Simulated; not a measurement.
Q: Species: Ra70+. Configuration: [Ar]. All-electron calculation, scalar-relativistic Kohn-Sham, LDA (Slater exchange, VWN5 correlation), spin-polarised, spherical densities, finite nucleus; Fermi nuclear charge, rms radius 5.7211 fm. Program: a radial shooting solver on a logarithmic mesh with Libxc functionals. Some entries of the table are withheld. Estimate them.

orbital  occ.  eigenvalue (Ry)  r(max) (bohr)
1s          2        -8078.066       0.008793
2s          2              (1)            (2)
2p          6        -1607.125        0.04344
3s          2        -716.4011            (3)
3p          6        -653.4033         0.1406

A: 
(1) 2s eigenvalue (Ry): -1825.595
(2) 2s r(max) (bohr): 0.05152
(3) 3s r(max) (bohr): 0.1407

The run behind this needed 0.11 s of wall time on one thread (processor not recorded).
